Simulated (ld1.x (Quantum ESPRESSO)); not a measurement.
## antimony: ultrasoft pseudisation with LDA (PZ), fully relativistic reference atom.

ld1.x (Quantum ESPRESSO) 7.5 input, shortened:

```
&input
   title='Sb', zed=51., rel=2, dft='PZ', iswitch=3,
   config='[Kr] 4d10 5s2 5p2.5', rel_dist='average'
 /
 &inputp
   pseudotype=3, tm=.true., lloc=-1, rcloc=1.35,
   nlcc=.true., new_core_ps=.true., rcore=1.50,
   which_augfun='PSQ', rmatch_augfun_nc=.true.
 /
6
4S  1  0   2.00   0.00  1.30  1.45  0.0
5S  2  0   2.00   0.00  1.30  1.45  0.0
4P  2  1   6.00   0.00  1.25  1.70  0.0
5P  3  1   2.50   0.00  1.25  1.70  0.0
4D  3  2  10.00   0.00  1.35  1.70  0.0
4D  3  2   0.00  -2.00  1.35  1.70  0.0
 &test
   configts(1)='4s2 4p6 4d10 5s2 5p2.5'
 /
```

Open shells are filled in proportion to 2j + 1 (rel_dist='average').

All-electron outer shells of the reference configuration (LDA (PZ), scalar-relativistic, ld1.x):

| shell | level (eV) | outermost node (bohr) | outermost maximum (bohr) |
| --- | --- | --- | --- |
| 3p | -754.06 | 0.13 | 0.30 |
| 3d | -520.22 | – | 0.24 |
| 4s | -152.58 | 0.39 | 0.73 |
| 4p | -105.69 | 0.39 | 0.76 |
| 4d | -37.63 | 0.38 | 0.84 |
| 5s | -16.87 | 0.95 | 1.88 |
| 5p | -8.48 | 1.04 | 2.29 |

What the tests gave:

```json
{
 "Cutoffs needed": "55 Ry and 90 Ry (the cutoffs (Ry, on a coarse ladder) from which the occupation-weighted sum of valence levels, in a spherical-Bessel basis at the reference potential, stays within 10 and 1 mRy of its value at 400 Ry)",
 "Ghost test": "no extra level below or beside the all-electron valence levels (s, p1/2, p3/2, d3/2, d5/2, f tested) (spherical-Bessel basis up to 400 Ry, 20 bohr box)",
 "Configuration tests": "1 of 7 tests not solved or not reliable",
 "Lowest eigenvalue of the overlap operator": "0.06 (s channel)",
 "Density cutoff estimated by the generator": "230 Ry"
}
```

Generation and tests took about 2.3 s on one core of a shared server CPU.
